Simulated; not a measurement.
Cartesian coordinates in Å:
```
B 1.003 -1.177 -1.132
C 1.097 0.229 -0.553
Ge -0.814 0.390 -0.001
N -0.822 0.376 1.837
H 0.721 -1.343 -2.286
H 1.109 -2.137 -0.422
H 1.641 0.345 0.386
H 1.287 1.051 -1.242
H -1.388 1.668 -0.654
H -1.671 -0.814 -0.436
H -1.732 0.205 2.242
H -0.433 1.207 2.262
```

The species carries charge 0 and has multiplicity 1.

Problem. List the B3LYP/def2-TZVPP orbital energies in eV. (Estimate.)

Solution. Computed: Occupied: -10850.46, -1354.80, -1205.70, -1205.70, -1205.69, -389.18, -276.39, -183.29, -169.37, -119.63, -119.61, -119.60, -33.24, -33.19, -33.17, -33.13, -33.11, -23.03, -19.23, -14.65, -13.37, -13.09, -11.93, -10.44, -9.99, -9.21, -8.70, -8.46, -7.22. Lowest empty: -1.12, 0.21, 0.90, 1.24, 1.80, 1.96, 2.36, 2.44.

B3LYP here is the variant with VWN-RPA as its local correlation; programs differ in this.
